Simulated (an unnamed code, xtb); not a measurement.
**Two isomers of C3H6F2O2Se**

Structure a is `O=[SeH]C(F)(F)CCO`, a singlet and structure b is `C[Se@](=O)COC(F)F`, a singlet. Both are isolated molecules in the gas phase, relaxed with B3LYP/def2-SVP; each stands in its lowest conformer found.

Runs give these differences E(b) − E(a): GFN2-xTB −38.9 kJ/mol; HF/STO-3G −101.2 kJ/mol (at GFN2-xTB geometries); r2SCAN-D4/def2-SVP −63.0 kJ/mol (at GFN2-xTB geometries).

Task: Estimate E(b) − E(a) at the level CCSD(T)/def2-SVP + ΔMP2/def2-TZVPP.

Result: Calculated at CCSD(T)/def2-SVP + ΔMP2/def2-TZVPP: E(b) − E(a) = −53.8 kJ/mol, so structure b lies lower.

How the difference moves with the method:

```
                             level        geometry  E(b) − E(a) (kJ/mol)  departure from the last row (kJ/mol)  job, with rough time for the two
                          GFN2-xTB        GFN2-xTB                   −38.9                                 +14.9                      optimisation
                         HF/STO-3G        GFN2-xTB                  −101.2                                 −47.4              single point, 0.68 s
                r2SCAN-D4/def2-SVP        GFN2-xTB                   −63.0                                  −9.2               single point, 5.3 s
                    B3LYP/def2-SVP  B3LYP/def2-SVP                   −53.9                                   0.0                optimisation, 95 s
                       HF/def2-SVP  B3LYP/def2-SVP                   −68.1                                 −14.3           part of the CCSD(T) run
                      MP2/def2-SVP  B3LYP/def2-SVP                   −47.4                                  +6.4           part of the CCSD(T) run
                  CCSD(T)/def2-SVP  B3LYP/def2-SVP                   −45.5                                  +8.3                      single point
CCSD(T)/def2-SVP + ΔMP2/def2-TZVPP  B3LYP/def2-SVP                   −53.8                                                   single point, 3.7 min
```

As drawn, b has 1 C–Se, 1 C–O, 2 C–H in place of 2 C–C, 1 Se–H, 1 O–H.

The levels shown agree on the order. The largest departure from CCSD(T)/def2-SVP + ΔMP2/def2-TZVPP is that of HF/STO-3G, 47.4 kJ/mol. The last row adds to CCSD(T) the change of the MP2 difference between the two basis sets, here −8.3 kJ/mol.

With thermal terms from frequencies at re-optimised GFN2-xTB minima (ideal gas, soft modes damped towards free rotors, one conformer each, 298.15 K, 1 atm): on the last row, ΔE + ΔZPE = −49.3, ΔH = −48.9, ΔG = −49.9 kJ/mol.

The correlated steps freeze 16 core orbitals; the filled d shell of Se is correlated, in a basis made for valence electrons. Mirror images aren't counted in ΔG. Programs: unnamed code, xtb 6.7.1; the last row on 4 threads of Arm Neoverse V1 on a shared host.

Wall time of the runs with 14 atoms in the input: unnamed code (10 runs), 0.34 to 97 s each. They ran on 4 threads of Arm Neoverse V1. The times give a sense of scale. The machines were shared, and the unnamed code was a development build.
